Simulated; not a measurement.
Effect of the nuclear size on neutral flerovium, [Rn] 5f14 6d10 7s2 7p2. All-electron calculation, Dirac Kohn-Sham, exchange-only LDA, spin-unpolarised, spherical densities, finite nucleus; open shells are shared between the two j in proportion to 2j + 1; Fermi nuclear charge, rms radius 6.1 fm. Program: a radial shooting solver on a logarithmic mesh with Libxc functionals. The rms radius is varied about that value; shifts are against it.

rms radius (fm)  total energy shift (eV)  density at nucleus (e/bohr^3)  1s1/2 shift (meV)  2s1/2 shift (meV)  6s1/2 shift (meV)  6p1/2 shift (meV)  7s1/2 shift (meV)  7p1/2 shift (meV)  7p3/2 shift (meV)
5.0904                             -1040                      4.982e+07            -364000             -79700               -421              -63.4              -54.2              -2.88               2.35
5.6275                              -487                      4.519e+07            -171000             -37500               -198              -30.0              -25.5              -1.36               1.11
6.1036                                 0                      4.175e+07              0.000              0.000              0.000              0.000              0.000              0.000              0.000
6.4393                               344                      3.963e+07             121000              26500                140               21.3               17.9              0.970             -0.787
7.4342                              1370                      3.444e+07             482000             105000                553               84.9               71.1               3.88              -3.14

Slopes of the eigenvalues against <r^2> in GHz/fm^2, as finite differences over the two radii next to the reference (eigenvalue slopes, not the field-shift constants of lines): 1s1/2 7220000, 2s1/2 1580000, 6s1/2 8320, 6p1/2 1260, 7s1/2 1070, 7p1/2 57.6, 7p3/2 -46.8.

Timing: 5 timed runs behind this needed 0.31 to 0.34 s of wall time each (median 0.33 s), on one thread (processor not recorded).
